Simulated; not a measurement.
The numbers below are computed, except where a source is named.
Te2.25+, 49.75 electrons, occupied as [Kr] 4d10 5s2 5p(up 1.5, down 0.25) (fractional occupations, a model configuration).

Level of theory: scalar-relativistic Kohn-Sham, BLYP, spin-polarised, spherical densities, finite nucleus; Fermi nuclear charge, rms radius 4.7423 fm (a radial shooting solver on a logarithmic mesh with Libxc functionals).

Energy parts (hartree):
part                        energy
total                  -6793.71836
kinetic                 7118.05227
electron-nucleus      -16393.16374
Hartree                 2656.93163
exchange-correlation    -175.53852

Orbitals (lengths in bohr, moments of r in powers of bohr; <r^-3> diverges for s and p1/2):
1s up: occ. 1; eigenvalue (hartree) -1163.266; <r^2> 0.001048; <r> 0.02781
1s down: occ. 1; eigenvalue (hartree) -1163.264; <r^2> 0.001048; <r> 0.02781
2s up: occ. 1; eigenvalue (hartree) -179.0808; <r^2> 0.01694; <r> 0.1199
2s down: occ. 1; eigenvalue (hartree) -179.0801; <r^2> 0.01694; <r> 0.1198
2p up: occ. 3; eigenvalue (hartree) -160.8643; <r^-3> 5397; <r^2> 0.01339; <r> 0.1047
2p down: occ. 3; eigenvalue (hartree) -160.8629; <r^-3> 5397; <r^2> 0.01339; <r> 0.1047
3s up: occ. 1; eigenvalue (hartree) -36.27923; <r^2> 0.1187; <r> 0.3222
3s down: occ. 1; eigenvalue (hartree) -36.27781; <r^2> 0.1187; <r> 0.3222
3p up: occ. 3; eigenvalue (hartree) -30.35772; <r^-3> 1021; <r^2> 0.1190; <r> 0.3203
3p down: occ. 3; eigenvalue (hartree) -30.35611; <r^-3> 1021; <r^2> 0.1190; <r> 0.3203
3d up: occ. 5; eigenvalue (hartree) -21.39796; <r^-3> 140.6; <r^2> 0.1044; <r> 0.2968
3d down: occ. 5; eigenvalue (hartree) -21.39643; <r^-3> 140.7; <r^2> 0.1043; <r> 0.2968
4s up: occ. 1; eigenvalue (hartree) -6.84525; <r^2> 0.6603; <r> 0.7643
4s down: occ. 1; eigenvalue (hartree) -6.84180; <r^2> 0.6601; <r> 0.7642
4p up: occ. 3; eigenvalue (hartree) -5.00885; <r^-3> 194.9; <r^2> 0.7682; <r> 0.8207
4p down: occ. 3; eigenvalue (hartree) -5.00522; <r^-3> 194.9; <r^2> 0.7674; <r> 0.8204
4d up: occ. 5; eigenvalue (hartree) -2.33461; <r^-3> 19.66; <r^2> 1.103; <r> 0.9692
4d down: occ. 5; eigenvalue (hartree) -2.32849; <r^-3> 19.73; <r^2> 1.095; <r> 0.9664
5s up: occ. 1; eigenvalue (hartree) -1.30461; <r^2> 4.326; <r> 1.963
5s down: occ. 1; eigenvalue (hartree) -1.27050; <r^2> 4.320; <r> 1.960
5p up: occ. 1.5; eigenvalue (hartree) -0.91641; <r^-3> 22.26; <r^2> 6.016; <r> 2.310
5p down: occ. 0.25; eigenvalue (hartree) -0.88119; <r^-3> 22.20; <r^2> 6.114; <r> 2.325

The highest occupied level is 5p down at -23.978 eV. Summed over all electrons, <r^2> = 38.23 bohr^2, which gives a Langevin (diamagnetic) susceptibility term of -30.3 x 10^-6 cm^3/mol. The density falls to 0.001 e/bohr^3 at r = 3.85 bohr. Spin moment in Bohr magnetons: 1.25. The spin density at the nucleus is -1.089 e/bohr^3 (1s -0.183, 2s 0.054, 3s 0.037, 4s 0.111, 5s -1.109).

Run time: the run behind this took 0.31 s of wall time on one thread (processor not recorded).
